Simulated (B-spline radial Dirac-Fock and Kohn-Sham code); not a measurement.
**The free roentgenium atom: differential elastic cross section for positrons at 6.85 keV**

Level of theory: relativistic (Dirac) partial waves in the static field of the Dirac-Fock atom, without polarisation or absorption potentials; a radial B-spline solver.

Input of the calculation (task.json; shells as n, l, electrons):

```json
{"items": [{
  "Z": 111,
  "q": 0,
  "cfg": [[1, 0, 2], [2, 0, 2], [2, 1, 6], [3, 0, 2], [3, 1, 6], [3, 2, 10], [4, 0, 2], [4, 1, 6], [4, 2, 10], [4, 3, 14], [5, 0, 2], [5, 1, 6], [5, 2, 10], [5, 3, 14], [6, 0, 2], [6, 1, 6], [6, 2, 10], [7, 0, 1]],
  "A": 282,
  "rrms": 6.0522,
  "do": "elastic",
  "energies": [[6850.0, 1]],
  "theta": [5, 10, 15, 20, 25, 30, 35, 40, 45, 50, 55, 60, 65, 70, 75, 80, 85, 90, 95, 100, 105, 110, 115, 120, 125, 130, 135, 140, 145, 150, 155, 160, 165, 170, 175]
}]}
```

Launch: `python xray2_run.py task.json out`

```
θ (°)  dσ/dΩ (a₀²/sr)
    5            38.4
   10            5.44
   15            1.71
   20           0.758
   25           0.404
   30           0.239
   35           0.152
   40           0.102
   45          0.0715
   50          0.0520
   55          0.0390
   60          0.0301
   65          0.0237
   70          0.0191
   75          0.0157
   80          0.0131
   85          0.0111
   90         0.00957
   95         0.00834
  100         0.00735
  105         0.00654
  110         0.00588
  115         0.00534
  120         0.00489
  125         0.00451
  130         0.00420
  135         0.00394
  140         0.00372
  145         0.00354
  150         0.00339
  155         0.00327
  160         0.00318
  165         0.00311
  170         0.00306
  175         0.00303
```

The total elastic cross section is 4.46 a₀², the first transport cross section 0.177 a₀² and the second, weighted with (3/2) sin²θ, 0.363 a₀². The mean deflection is ⟨1 − cos θ⟩ = 0.0397, and 0.75 % of the collisions scatter beyond 90°.
